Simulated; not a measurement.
Total energies of CdMeI (CH₃CdI) from the program at PBE-D4/def2-TZVP, gas phase (1 Eh = 27.2114 eV = 2625.5 kJ/mol). The reference geometry is relaxed at PBE0-D4/def2-TZVP.

Cartesian coordinates in Å:
```
Cd 0.5687 0.5612 -0.8303
C -0.4706 -0.4645 0.6887
H -0.0057 -0.2583 1.6526
H -0.4375 -1.5362 0.4928
H -1.5083 -0.1319 0.7080
I 1.8535 1.8298 -2.7118
```

```tsv
state	geometry	energy (Eh)
charge 0 singlet	reference	-505.38832
charge 1 doublet	reference	-505.04743
free Cd atom (singlet)	–	-167.78889
free C atom (triplet)	–	-37.79597
free H atom (doublet)	–	-0.49962
free I atom (doublet)	–	-297.66548
```

In the def2 sets Cd, I take a core potential; there is no spin–orbit coupling.

Work out the vertical ionisation energy to the doublet.

E(charge 1 doublet) − E(charge 0 singlet) = -505.04743 − (-505.38832) = 0.34089 Eh = 9.28 eV. For comparison, −ε of the highest occupied level is 6.22 eV at this level, 3.06 eV less.

What is the binding energy per atom against free atoms?

Atoms: 1 × (-167.78889) + 1 × (-37.79597) + 3 × (-0.49962) + 1 × (-297.66548) = -504.74920 Eh. Binding: -504.74920 − (-505.38832) = 0.63912 Eh = 17.39 eV, or 2.90 eV for each of 6 atoms (no zero-point energy, no counterpoise term).

At PBE-D4/def2-TZVP the gap within one spin of the charge 1 doublet nearly closes, so an electron or hole may be smeared out by delocalisation error.

Timing: of two timed runs behind this (PBE-D4/def2-TZVP single point; inputs of 6 atoms), the shorter took 7 s of wall time and the longer 38 s, on 4 threads of Intel Xeon at 2.5 GHz. Launch command: `dft run in.yaml --threads 4 --pin off --events-out ev --progress --plain --max-ram 3916MiB`. The hosts were shared, so the times are rough. The program was a development build.
